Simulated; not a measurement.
Results of a calculation; reference values are marked as such.
All-electron atom: Pa1.7+ in [Ne] 3s1.3 3p6 3d10 4s2 4p6 4d10 4f14 5s2 5p6 5d10 5f2 6s2 6p6 7s2 (fractional occupations, a model configuration). Level of theory: Dirac Kohn-Sham, PBE, spin-unpolarised, spherical densities, finite nucleus; open shells fill j = l - 1/2 first; Fermi nuclear charge, rms radius 5.6995 fm (a radial shooting solver on a logarithmic mesh with Libxc functionals).

X-ray form factor f0, the Fourier transform of the density (f0(0) = 89.3):

sin(theta)/lambda (1/angstrom),f0 (electrons)
0.05,87.951
0.1,84.548
0.15,80.279
0.2,75.899
0.25,71.662
0.3,67.652
0.4,60.492
0.5,54.483
0.6,49.358
0.8,41.005
1,34.619
1.25,28.481
1.5,23.651
2,17.209

Run time: the run behind this took 0.27 s of wall time on one thread (processor not recorded).
